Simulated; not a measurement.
**Counterpoise correction, worked out**

The pair of H$_{2}$S (SMILES S, atoms 1–3) and C$_{5}$H$_{5}$N (SMILES c1ccncc1, atoms 4–14), both closed shells, in one local arrangement (a lower one may exist), relaxed at PBE0-D4/def2-TZVP:

S1  (2.072, 0.126, -3.368)
H2  (1.405, -0.247, -2.244)
H3  (0.953, 0.132, -4.106)
C4  (-0.974, 0.239, 1.894)
C5  (-0.484, 1.263, 1.101)
C6  (0.177, 0.931, -0.072)
N7  (0.362, -0.322, -0.472)
C8  (-0.110, -1.299, 0.294)
C9  (-0.784, -1.071, 1.484)
H10  (-1.496, 0.458, 2.819)
H11  (-0.608, 2.302, 1.382)
H12  (0.578, 1.703, -0.723)
H13  (0.058, -2.311, -0.061)
H14  (-1.150, -1.904, 2.072)
(Å)

Basis: def2-TZVPPD; cores frozen in the correlated methods.

CCSD(T) total energies in eV:

| system | geometry | basis functions | energy |
| --- | --- | --- | --- |
| pair | pair | all | -17599.81568 |
| H$_{2}$S | as in the pair | all (partner as ghosts) | -10855.54108 |
| C$_{5}$H$_{5}$N | as in the pair | all (partner as ghosts) | -6744.10833 |
| H$_{2}$S | as in the pair | its own | -10855.52380 |
| C$_{5}$H$_{5}$N | as in the pair | its own | -6744.09447 |
| H$_{2}$S | free (PBE0-D4 minimum) | its own | -10855.52984 |
| C$_{5}$H$_{5}$N | free (PBE0-D4 minimum) | its own | -6744.09729 |

Task: Work out the interaction energy with and without the counterpoise correction, the superposition error, and the binding energy from the relaxed fragments.

Result: Without correction: -17599.81568 − (-10855.52380) − (-6744.09447) = -0.19741 eV.
With correction (each fragment in the whole basis): -17599.81568 − (-10855.54108) − (-6744.10833) = -0.16627 eV = -3.83 kcal/mol.
The superposition error is the difference, 0.03114 eV, 16 % of the uncorrected value: each fragment borrows its partner's functions.
Deformation from the free shapes: 0.00604 eV for H$_{2}$S and 0.00282 eV for C$_{5}$H$_{5}$N.
Binding energy from relaxed fragments: -0.16627 + 0.00604 + 0.00282 = -0.15741 eV = -3.63 kcal/mol (electronic, without zero-point energy; negative means bound). For comparison, the corrected interaction energy by CCSD(T) at an estimated basis limit (MP2 extrapolated from triple and quadruple zeta, plus CCSD(T) − MP2 in triple zeta) is -0.188 eV; triple zeta with the correction binds less.

No T1 diagnostic of these runs exceeds 0.012. The restricted Hartree–Fock reference is unstable towards an unrestricted one at one or more of these structures.

For scale, one of the runs: CCSD(T)/def2-TZVPPD, 392 basis functions (an equivalent command: `dft run in.yaml --threads 2 --backend cuda`). Time: 24 s of wall clock on 2 CPU threads and a share of one NVIDIA H100; the host was shared. Peak host memory: 0.88 GiB.
